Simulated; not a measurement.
Calculated with an electronic-structure code (gas phase, PBE0-D4/def2-TZVP geometries, no zero-point term in ΔE). CCSD(T)/CBS adds triple-zeta CCSD(T) − MP2 to the extrapolated MP2 energy (def2 sets, frozen cores). This one scheme is used for every species. DFT in def2-TZVPP. Each species was taken in one conformer, which may not be the lowest.

Reaction (substitution at a C–Si bond): `N[SiH2]CS[SiH3]` + CH₃SH → `CSCS[SiH3]` + `N[SiH3]`

`N[SiH2]CS[SiH3]`:

Z-matrix (Å, degrees):
```
Si
C 1 1.880
N 1 1.715 2 107.6
H 1 1.493 2 107.1 3 125.4
H 1 1.488 2 110.2 3 -117.2
S 2 1.824 1 108.5 3 -62.3
H 2 1.093 1 108.6 3 57.3
H 2 1.093 1 110.9 3 177.0
H 3 1.007 1 120.2 2 -164.1
H 3 1.008 1 118.9 2 53.1
Si 6 2.126 2 99.3 1 165.4
H 11 1.487 6 110.4 2 -58.8
H 11 1.487 6 110.9 2 61.2
H 11 1.484 6 106.9 2 -178.8
```

CH₃SH:

```xyz
6

C    -0.341   -0.300   -0.188
S     1.342    0.236    0.192
H    -0.917   -0.480    0.718
H    -0.244   -1.241   -0.730
H    -0.854    0.417   -0.827
H     1.014    1.367    0.835
```

`CSCS[SiH3]`:

Cartesian coordinates in Å:
```
C -0.094 -0.145 2.015
S 1.106 -0.686 0.797
C 1.240 0.790 -0.209
S -0.280 1.339 -1.053
Si -0.992 -0.535 -1.793
H 0.308 0.657 2.636
H -0.314 -1.007 2.644
H -1.011 0.188 1.525
H 2.008 0.570 -0.952
H 1.574 1.640 0.390
H -1.664 -1.363 -0.761
H 0.111 -1.305 -2.422
H -1.994 -0.142 -2.817
```

`N[SiH3]`:

Z-matrix (Å, degrees):
```
Si
N 1 1.720
H 1 1.486 2 107.9
H 1 1.494 2 116.0 3 -120.3
H 1 1.486 2 107.9 3 119.4
H 2 1.007 1 119.6 3 -168.6
H 2 1.007 1 119.6 3 49.2
```

```json
{"level": "ωB97X-V", "ΔE (kcal/mol)": "8.9"}
{"level": "r2SCAN", "ΔE (kcal/mol)": "9.0"}
{"level": "PBE0", "ΔE (kcal/mol)": "9.3"}
{"level": "SCS-MP2/def2-TZVPP", "ΔE (kcal/mol)": "8.9"}
{"level": "CCSD/def2-TZVPP", "ΔE (kcal/mol)": "10.3"}
{"level": "HF/def2-QZVPP", "ΔE (kcal/mol)": "11.7"}
{"level": "MP2/def2-QZVPP", "ΔE (kcal/mol)": "8.4"}
{"level": "MP2/CBS(def2)", "ΔE (kcal/mol)": "8.1"}
```

(1) What does CCSD(T)/CBS give? (An estimate is asked.)

Largest T1 diagnostic among the species: 0.011.

Answers

(1) The calculation gave: +9.0 kcal/mol. The listed levels differ from it by -0.1, 0.0, 0.3, -0.1, 1.3, 2.7, -0.6, -0.9 kcal/mol.

From PBE to PBE0 (25 % exact exchange), in def2-TZVPP and without D4, ΔE moves by +0.8 kcal/mol. In def2-TZVPP, CCSD(T) changes the Hartree–Fock value by −2.1 kcal/mol (the triples alone add −0.8 kcal/mol) and MP2 changes it by −3.0 kcal/mol. The D4 term adds −1.3 kcal/mol with B3LYP and −0.7 kcal/mol with PBE0; it sums over pairs of atoms, weighted by their polarisabilities, and B3LYP, whose exchange is more repulsive, gets the larger term.

B3LYP here is the variant with VWN-RPA as its local correlation; programs differ in this.

CCSD(T)/CBS has its own doubt, a few kJ/mol and more with outer-core shells, so smaller differences from it don't rank the levels.

Wall-clock times of runs on species here (6 to 14 atoms): PBE0-D4/def2-TZVPP single point (4 runs), 0.35 to 6 s each on 2 to 4 threads, plus one NVIDIA H100 GPU for one of the runs; wB97X-V/def2-TZVPP single point (4 runs), 0.9 to 14 s each on 2 to 4 threads, plus one NVIDIA H100 GPU for one of the runs; CCSD(T)/def2-TZVPP single point (4 runs), 1.4 s to 6.5 min each on 2 to 4 threads, plus one NVIDIA H100 GPU for one of the runs; PBE0-D4/def2-TZVP vibrational analysis (3 runs), 7.5 s to 3.1 min each on 4 threads; MP2/def2-QZVPP single point (2 runs), 3.6 to 45 s each on 2 to 4 threads, plus one NVIDIA H100 GPU for one of the runs; CCSD(T)/def2-QZVPP single point (2 runs), 14 to 49 s each on 4 threads. They ran on various AMD EPYC, Arm Neoverse and Intel Xeon processors (where recorded). Some hosts and some GPUs were shared with other jobs. The program was a development build.
